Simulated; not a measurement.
`CB[Te]C` + H₂ → `B[Te]C` + CH₄  (hydrogenolysis of a B–C bond)

Calculated with an electronic-structure code (gas phase, PBE0-D4/def2-TZVP geometries, no zero-point term in ΔE). CCSD(T)/CBS is the MP2 limit (def2-TZVPP, def2-QZVPP) plus CCSD(T) − MP2 in def2-TZVPP, frozen cores. This one scheme is used for every species. DFT in def2-TZVPP. B3LYP here is the variant with VWN-RPA as its local correlation; programs differ in this. def2 core potentials past Kr. For Te outer-core shells are correlated without core-valence functions, which leaves a few kJ/mol of doubt a bond. One conformer a species, not always the lowest.

`CB[Te]C`:

```xyz
11

C     0.284   -1.526    0.285
B    -0.942   -0.993   -0.513
Te   -1.364    1.034   -0.921
C     0.307    1.964    0.050
H     0.846   -2.227   -0.344
H     0.975   -0.771    0.660
H    -0.070   -2.124    1.135
H    -1.762   -1.738   -0.968
H     1.231    1.620   -0.408
H     0.205    3.039   -0.087
H     0.291    1.724    1.110
```

H₂:

Cartesian coordinates in Å:
```
H -0.212 0.088 0.294
H 0.212 -0.088 -0.294
```

`B[Te]C`:

```xyz
8

B    -0.080   -0.253    1.778
Te   -1.182    0.682    0.274
C     0.057    0.204   -1.408
H     0.928   -0.827    1.501
H    -0.502   -0.181    2.890
H    -0.523   -0.378   -2.121
H     0.902   -0.375   -1.044
H     0.399    1.128   -1.869
```

CH₄:

Cartesian coordinates in Å:
```
C 0.000 0.000 0.000
H -0.265 0.385 -0.984
H -0.256 -1.058 0.057
H -0.550 0.548 0.765
H 1.070 0.124 0.163
```

**Question.** Is it downhill or uphill in electronic energy at CCSD(T)/CBS, and by how much? (Estimate.)

**Answer.** The calculation gave: Downhill: ΔE = -22.2 kJ/mol.

**Question.** What do these levels give: r2SCAN-D4, ωB97M-V, B2PLYP, B3LYP, HF/def2-TZVPP, MP2/def2-TZVPP, SCS-MP2/def2-TZVPP, HF/def2-QZVPP, MP2/def2-QZVPP, SCS-MP2/def2-QZVPP, MP2/CBS(def2), CCSD/CBS(def2)? (Estimate.)

**Answer.** Computed: r2SCAN-D4 -20.6, ωB97M-V -22.6, B2PLYP -29.3, B3LYP -33.7, HF/def2-TZVPP -44.5, MP2/def2-TZVPP -19.7, SCS-MP2/def2-TZVPP -25.8, HF/def2-QZVPP -44.4, MP2/def2-QZVPP -17.7, SCS-MP2/def2-QZVPP -23.9, MP2/CBS(def2) -16.4, CCSD/CBS(def2) -25.5 kJ/mol.

Largest T1 diagnostic among the species: 0.015.

The D4 term adds +9.3 kJ/mol with B3LYP and +5.2 kJ/mol with PBE0; it sums over pairs of atoms, weighted by their polarisabilities, and B3LYP, whose exchange is more repulsive, gets the larger term. In def2-TZVPP, CCSD(T) changes the Hartree–Fock value by +19.0 kJ/mol (the triples alone add +3.3 kJ/mol) and MP2 changes it by +24.8 kJ/mol.

Wall-clock times of runs on species here (2 to 11 atoms): PBE0-D4/def2-TZVPP single point (4 runs), 0.05 to 2.7 s each on 2 to 4 threads; r2SCAN-D4/def2-TZVPP single point (4 runs), 0.2 to 4.5 s each on 2 to 4 threads; PBE0-D4/def2-TZVP vibrational analysis (3 runs), 0.15 to 56 s each on 2 threads; wB97M-V/def2-TZVPP single point (4 runs), 0.15 to 11 s each on 2 to 4 threads; PBE0-D4/def2-TZVP relaxation (4 runs), 0.15 to 28 s each on 2 to 4 threads; MP2/def2-QZVPP single point (2 runs), 11 to 20 s each on 2 to 4 threads. They ran on Arm Neoverse V1 or Intel Xeon 6975P-C (where recorded). Some hosts were shared, so the times are rough. The program was a development build.
